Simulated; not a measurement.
Coupled-cluster diagnostics for [MoO3S]2- (MoSO3²⁻).

Geometry of the singlet (r2SCAN-D4/def2-SVPD):

```xyz
5

Mo    0.061   -0.069   -0.020
O    -0.122   -1.395    1.120
O    -0.222   -0.685   -1.642
O     1.714    0.522    0.072
S    -1.430    1.626    0.470
```

In the def2 sets Mo takes a core potential; there is no spin–orbit coupling. Correlated methods freeze 8 core orbitals; core or outer-core shells of Mo are correlated, in sets that lack core-valence functions. A multiply charged anion in the gas phase is held together partly by the finite basis. Removing one electron lowers the energy by 0.86 eV at PBE0-D4/def2-TZVPD, so it isn't bound.

Estimate the CCSD(T) correlation energy, the shares of MP2 and (T), T1 and the reference's ⟨S²⟩ for: charge -2, singlet, own geometry in def2-TZVPD; and the rough time on 4 threads of Arm Neoverse V1 on a shared host.


```json
{"state": "charge -2, singlet, own geometry", "basis": "def2-TZVPD", "correlation (eV)": "-40.210", "MP2 share (%)": "100.6", "(T) share (%)": "6.5", "T1": "0.025", "⟨S²⟩ (pure)": "0.00 (0.00)", "wall time": "2.2 min"}
```
Customary marks for T1 are 0.02 (closed shells), 0.045 (open shells) and about 0.05 (3d metals). T1 exceeds 0.02 in 1 of 1 rows and 0.045 in 0; the higher it lies, the less the single-reference result can be trusted.
